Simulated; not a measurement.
Reactions of C$_{2}$H$_{6}$SeTe (`CC([SeH])[TeH]`).

Calculated with an electronic-structure code (gas phase, PBE0-D4/def2-TZVP geometries, no zero-point term in ΔE). CCSD(T)/CBS is the MP2 limit (def2-TZVPP, def2-QZVPP) plus CCSD(T) − MP2 in def2-TZVPP, frozen cores. This one scheme is used for every species. Double bonds are as drawn, so ΔE can hold a change between cis and trans. DFT in def2-TZVPP. Elements past krypton have def2 core potentials. For Se, Te outer-core shells are correlated without core-valence functions, which leaves a few kJ/mol of doubt a bond. Scalar relativity is left out up to krypton. Each species was taken in one conformer, which may not be the lowest. Close contacts that the SMILES don't draw, and that count in the energies: Te···Al 2.86 Å in `[CH3][AlH][CH2][TeH]`; Se···Al 2.72 Å in `[OH][AlH][CH2][SeH]`.

| reaction | r2SCAN-D4 (kJ/mol) | MP2/CBS(def2) (kJ/mol) | CCSD(T)/CBS(def2) (kJ/mol) |
| --- | --- | --- | --- |
| `CC([SeH])[TeH]` + `O[SiH](O)O` → `O[Si](O)(O)[SeH]` + `CC[TeH]` | -115 | -101 | -105 |
| `CC([SeH])[TeH]` + `COCF` → `COC(F)[SeH]` + `CC[TeH]` | 2 | 20 | 13 |
| `CC([SeH])[TeH]` + `C/C=C\F` → `C/C=C(\F)[SeH]` + `CC[TeH]` | -7 | 8 | 4 |
| `CC([SeH])[TeH]` + `CB(C)Cl` → `CB(Cl)[SeH]` + `CC(C)[TeH]` | -72 | -70 | -70 |
| `CC([SeH])[TeH]` + `[CH3][AlH][CH3]` → `[CH3][AlH][CH2][TeH]` + `CC[SeH]` | -34 | -24 | -29 |
| `CC([SeH])[TeH]` + `CC(O)F` → `CC(O)(F)[SeH]` + `CC[TeH]` | -8 | 10 | 4 |
| `CC([SeH])[TeH]` + `C1[SiH2][SiH2]1` → `[SeH][SiH]1C[SiH2]1` + `CC[TeH]` | -114 | -106 | -107 |
| `CC([SeH])[TeH]` + `[CH3][AlH][OH]` → `[OH][AlH][CH2][SeH]` + `CC[TeH]` | -12 | 2 | -5 |
| `CC([SeH])[TeH]` + acetylene → `C#C[TeH]` + `CC[SeH]` | -17 | -1 | -7 |
| `CC([SeH])[TeH]` + `FC1C=N1` → `FC1N=C1[TeH]` + `CC[SeH]` | -41 | -19 | -23 |

Largest T1 diagnostic: 0.013, for `C#C`.

Wall times of runs on species here (4 to 12 atoms): PBE0-D4/def2-TZVPP single point (24 runs), 0.4 to 10 s each on 2 to 4 threads; CCSD(T)/def2-QZVPP single point, 10 s on 2 threads; PBE0-D4/def2-TZVP relaxation (24 runs), 2.4 s to 1.7 min each on 2 to 4 threads; CCSD(T)/def2-TZVPP single point (24 runs), 1.1 s to 5.9 min each on 2 to 4 threads. They ran on various AMD EPYC, Arm Neoverse and Intel Xeon processors (where recorded). Some hosts were shared with other jobs. The program was a development build.
